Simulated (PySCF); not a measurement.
**Computed structure and properties of [Ra(NH2)3]−**

System: [Ra(NH2)3]− (singlet); start: displaced along the imaginary mode (C1). Method: PySCF 2.14.0, RKS PBE0, Ra CRENBL with ECP78, N def2-SVP, H def2-SVP; non-relativistic Hamiltonian with scalar-relativistic core potentials where named; density fitting; no spin-orbit coupling.

Input of the relaxation:

```python
mol = gto.M(atom='''
Ra     0.00000     0.00000     0.00000
N      2.67101     0.00002     0.00722
H      3.32995    -0.22968     0.79509
H      3.31085     0.22972    -0.79650
N     -1.33552     2.31316    -0.01283
H     -1.63426     2.87095     0.79705
H     -1.68618     2.88013    -0.79454
N     -1.33549    -2.31317     0.00560
H     -1.44747    -3.00692     0.79524
H     -1.87289    -2.74420    -0.79634''',
    basis={'Ra': 'CRENBL', 'N': 'def2-SVP', 'H': 'def2-SVP'},
    ecp={'Ra': 'CRENBL'},
    charge=-1, spin=0)
mf = dft.RKS(mol, xc='PBE0')
mf.grids.atom_grid = (50, 194)
mf = mf.density_fit()  # fitting sets: Ra AutoAux, N def2-universal-JKFIT, H def2-universal-JKFIT
mf.conv_tol = 1e-08; mf.max_cycle = 55
mf.kernel(dm0)  # dm0: converged density of the start geometry
# quasi-Newton relaxation in Cartesian coordinates to a largest gradient under 0.00045 Eh/bohr, steps kept in the point group
```

Run from Python with OMP_NUM_THREADS=2; the lines above give its settings. Where DIIS fails, smearing, a level shift and second-order steps follow.
It took 4 min on 2 threads of AMD EPYC 7R43 64-Core Processor (Zen 3), on a shared host, from the converged density of the start.

Course of the relaxation:

| step | energy above end (eV) | largest force component within the symmetry (eV/Å) |
| --- | --- | --- |
| 0 | 0.4934 | 1.070 |
| 1 | 0.3974 | 0.090 |
| 2 | 0.3516 | 0.359 |
| 3 | 0.3326 | 0.530 |
| 4 | 0.3051 | 0.664 |
| 5 | 0.2651 | 0.799 |
| 6 | 0.2514 | 1.361 |
| 7 | 0.2092 | 1.635 |
| 53 | 0.0010 | 0.033 |
| 54 | 0.0007 | 0.030 |
| 55 | 0.0004 | 0.033 |
| 56 | 0.0001 | 0.029 |
| 57 | 0.0000 | 0.023 |
| 58 | 0.0000 | 0.022 |
(The steps between are left out.)

Relaxed geometry (nearly Cs):

```xyz
10

Ra   -0.0008    0.0203    0.1063
N     2.6401   -0.0106    0.2144
H     3.2571   -0.8309    0.1910
H     3.3110    0.7668    0.2269
N    -1.3178    2.2962   -0.1787
H    -0.9785    3.2655   -0.1840
H    -2.3293    2.4189   -0.3096
N    -1.3153   -2.2690    0.0002
H    -0.9427   -3.2250    0.0415
H    -2.3238   -2.4322   -0.1080
```

```
     contact      Å
Ra1–N2 (NH2)  2.643
Ra1–N5 (NH2)  2.645
Ra1–N8 (NH2)  2.642
```

On the finer grid (75, 302):

```yaml
HOMO: -0.68 eV
LUMO: 2.83 eV
Dipole_about_the_centre_of_mass: 0.53 D
Set_of_Mulliken_populations_of_Ra1_outside_the_core_potential: s 2.14, p 6.33, d 0.88
D3_BJ_dispersion_energy_not_in_the_energies: -0.128 eV
```

| atom | Mulliken (e) | Löwdin (e) | spin (e) |
| --- | --- | --- | --- |
| Ra1 | 0.65 | 0.38 | 0.00 |
| N2 | -0.65 | -0.50 | 0.00 |
| H3 | 0.05 | 0.02 | 0.00 |
| H4 | 0.05 | 0.02 | 0.00 |
| N5 | -0.65 | -0.50 | 0.00 |
| H6 | 0.05 | 0.02 | 0.00 |
| H7 | 0.05 | 0.02 | 0.00 |
| N8 | -0.65 | -0.50 | 0.00 |
| H9 | 0.05 | 0.02 | 0.00 |
| H10 | 0.05 | 0.02 | 0.00 |

No frequency check is given for this geometry.

Taking off one NH2 (charge -1, singlet; the rest: singlet) in vacuum, both parts rigid, costs 4.10 eV; the small basis without counterpoise inflates it.

Rigid scan of NH2 along the line from its metal:

(distance to N2 (Å), energy (eV)): (2.34, 0.400), (2.44, 0.157), (2.54, 0.034), (2.64, 0.000), (2.74, 0.027), (2.84, 0.098), (3.04, 0.313), (3.34, 0.706), (3.74, 1.213), (4.24, 1.738)

One start shape was tried, so this needn't be the lowest isomer.
